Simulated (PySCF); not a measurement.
Species: `[Au][S][SiH2][SiH2][S][Au]`, charge 0, multiplicity 1, gas phase. Level: PBE-D3(BJ)/def2-TZVP // PBE-D3(BJ)/def2-SVP (PySCF). The multiplicity was assumed; other spin states weren't computed. def2 core potentials replace the inner electrons of Au. 1 Ha = 27.2114 eV.

| state (all at the geometry of the parent) | total energy (Ha) |
|---|---|
| parent, N electrons | -1648.83703 |
| N − 1 electrons | -1648.54913 |
| N + 1 electrons | -1648.92981 |

The lowest singlet excitation (Tamm–Dancoff, same level and geometry) is 1.52 eV; the HOMO lies at -5.74 eV against the vacuum level. Excitations are Tamm–Dancoff values on a coarser integration grid. The basis has no diffuse functions, so Rydberg states are missing or too high.

**Question.** Work out the vertical ionisation energy, the vertical electron affinity and the fundamental gap. How much is the lowest singlet exciton bound, and how far is −ε(HOMO) from the ionisation energy?

**Answer.** IE = E(N − 1) − E(N) = 0.28790 Ha = 7.83 eV. EA = E(N) − E(N + 1) = 0.09278 Ha = 2.52 eV. Both are measured against an electron at rest far away. Fundamental gap IE − EA = 5.31 eV. The basis has no diffuse functions, which puts the anion too high, so the affinity is too small and the gap too large. Exciton binding = fundamental gap − S1 = 5.31 − 1.52 = 3.79 eV for the lone molecule; screening in a film lowers it. IE − (−ε(HOMO)) = 7.83 − 5.74 = 2.09 eV, which is zero for the exact functional.
